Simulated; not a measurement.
A nudged elastic band was laid between two geometries of C2H6ClIn + H2 (12 atoms, charge 0, multiplicity 1).

All numbers below come from RKS PBE0-D4/def2-SVP.

```json
{
 "movable images": "5",
 "climbing image": "yes",
 "spring": "5.0 eV/Å²",
 "optimiser": "quadratic models (default)",
 "start path": "through a guess of the saddle point",
 "force threshold": "0.05 eV/Å",
 "iteration limit": "60",
 "end points": "relaxed"
}
```

First end point:

```xyz
12
Properties=species:S:1:pos:R:3
In 0.002 -0.183 -0.224
Cl -0.005 -0.745 2.104
C 2.010 -0.045 -0.970
H 2.422 -1.060 -1.071
H 2.047 0.457 -1.946
H 2.621 0.508 -0.243
C -2.002 -0.020 -0.974
H -2.540 -0.953 -0.757
H -2.508 0.802 -0.447
H -2.021 0.172 -2.055
H 0.081 2.551 0.618
H 0.063 2.116 1.246
```

Last end point:

```xyz
12
Properties=species:S:1:pos:R:3
In 0.021 0.791 -0.449
Cl 0.011 -0.082 2.503
C 1.935 0.027 -1.105
H 1.948 -1.071 -1.039
H 2.110 0.305 -2.156
H 2.754 0.433 -0.495
C -1.910 0.058 -1.095
H -2.154 -0.852 -0.523
H -2.697 0.803 -0.916
H -1.896 -0.205 -2.163
H 0.034 2.226 0.604
H 0.016 1.168 2.112
```

**Question.** Which bonds break or form, and what moves?

**Answer.** Bonds broken: In1–Cl2, H11–H12. Bonds formed: In1–H11, Cl2–H12. C2H6ClIn + H2 becomes C2H7In + ClH.

**Question.** Give the energies along the band, and the barrier.

**Answer.** The forces met the threshold. The highest image is number 5 of 0 to 6, 112.3 kJ/mol above the first end and 5.7 kJ/mol above the last; the last end lies 106.6 kJ/mol above the first. A vibrational analysis at the climbing image gives one clearly imaginary mode, 454i cm⁻¹: a first-order saddle point. The orbitals stay closed-shell, which can raise the energy where a bond breaks towards radicals; this wasn't checked here.

```tsv
image	path coordinate (Å)	energy (kJ/mol)	In1–Cl2 (Å)	H11–H12 (Å)	In1–H11 (Å)
0	0.00	0.0	2.39	0.76	2.86
1	0.38	0.8	2.40	0.76	2.81
2	0.77	8.8	2.42	0.77	2.56
3	1.15	33.6	2.49	0.79	2.29
4	1.54	82.7	2.66	0.89	2.05
5	1.92	112.3	2.84	1.21	1.88
6	2.74	106.6	3.08	1.84	1.78
```

**Question.** What is the geometry of the highest image?

**Answer.** 
```xyz
12
Properties=species:S:1:pos:R:3:forces:R:3
In 0.015 0.534 -0.435 0.00 0.02 0.00
Cl 0.017 0.032 2.362 0.00 -0.01 0.00
C 2.011 0.019 -1.048 -0.01 -0.02 -0.02
H 2.109 -1.072 -1.144 0.00 0.03 0.00
H 2.229 0.479 -2.024 0.00 -0.01 0.02
H 2.734 0.387 -0.308 0.00 0.00 0.00
C -1.990 0.041 -1.035 0.00 -0.01 0.01
H -2.276 -0.922 -0.584 0.01 0.02 -0.01
H -2.685 0.818 -0.690 0.00 -0.01 0.00
H -2.056 -0.048 -2.129 0.00 -0.01 0.02
H 0.034 2.045 0.683 0.00 -0.01 -0.02
H 0.028 1.287 1.632 0.00 0.01 0.00
```

**Question.** What are the harmonic wavenumbers there?

**Answer.** 454i, 55, 57, 73, 112, 125, 294, 385, 494, 534, 681, 708, 742, 778, 969, 1018, 1186, 1190, 1277, 1427, 1428, 1430, 1434, 1612, 3065, 3066, 3175, 3178, 3193, 3197 cm⁻¹.

The run took 89 s on 4 threads of Arm Neoverse V1, with other jobs on the host, peak memory 0.3 GiB.
